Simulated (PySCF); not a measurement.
# MH for M along the halogens

PBE0 with triple-zeta basis sets in PySCF, for the lowest determinant that a PBE0 search found; no spin–orbit coupling. De refers to high-spin ground-configuration atoms. A positive dipole means M(−)H(+).

```
 M         basis  state (unpaired electrons)  Re (Å)  ωe (cm⁻¹)  De (eV)  μ (D)
 F    def2-TZVPP      singlet (closed shell)   0.918       4157     5.90   1.85
Cl  x2c-TZVPPall      singlet (closed shell)   1.278       2997     4.53   1.19
Br    def2-TZVPP      singlet (closed shell)   1.420       2669     3.97   0.93
 I  x2c-TZVPPall      singlet (closed shell)   1.610       2346     3.38   0.51
At  x2c-TZVPPall      singlet (closed shell)   1.696       2189     3.09   0.14
```

The shortest bond is that of HF (0.918 Å), the longest that of HAt (1.696 Å). HF is bound most strongly (5.90 eV) and HAt least (3.09 eV).

The rows differ in basis set, which adds steps of its own.

Down a group the atoms grow and get heavier, so bonds lengthen and wavenumbers fall; this series shows no clear exception.

These are scalar-relativistic numbers at best; spin–orbit coupling would shift them, the dissociation energy most.
